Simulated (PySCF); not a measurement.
Gas-phase reaction: 2 CF3Br + C3H5 (allyl) → Br2 + 2 C2HF3 + CH3

Energies from PySCF, thermal terms from the rigid-rotor harmonic-oscillator model, ideal gas at 1 bar. † marks an energy on the PBE0/def2-TZVP geometry and frequencies; other levels use their own. CCSD(T) freezes the core. Open shells (unrestricted): C3H5 (allyl) (multiplicity 2), CH3 (multiplicity 2); the rest are closed-shell singlets. B3LYP is the form with VWN-RPA correlation. Br: all electrons, no relativistic terms. CCSD(T) isn't extrapolated to the basis-set limit. Warning, spin contamination: C3H5 (allyl) (CCSD(T)/def2-SVP†, CCSD(T)/def2-TZVPP†, HF/def2-TZVP†).

| level | ΔH°(298 K), kJ |
|---|---|
| B3LYP/def2-TZVP† | [?] |
| BLYP/def2-TZVP† | [?] |
| CCSD(T)/def2-SVP† | 331 |
| CCSD(T)/def2-TZVPP† | 322 |
| HF/def2-TZVP† | [?] |
| M06-2X/def2-TZVP† | 310 |
| PBE/def2-SVP | 328 |
| PBE/def2-TZVP† | 303 |
| PBE0/def2-TZVP | [?] |
| LDA/def2-TZVP† | 362 |
| ωB97M-V/def2-TZVP† | 324 |

### Question
Complete the blanks.

### Answer

- B3LYP/def2-TZVP†, ΔH°(298 K), kJ: 284
- BLYP/def2-TZVP†, ΔH°(298 K), kJ: 264
- HF/def2-TZVP†, ΔH°(298 K), kJ: 308
- PBE0/def2-TZVP, ΔH°(298 K), kJ: 319
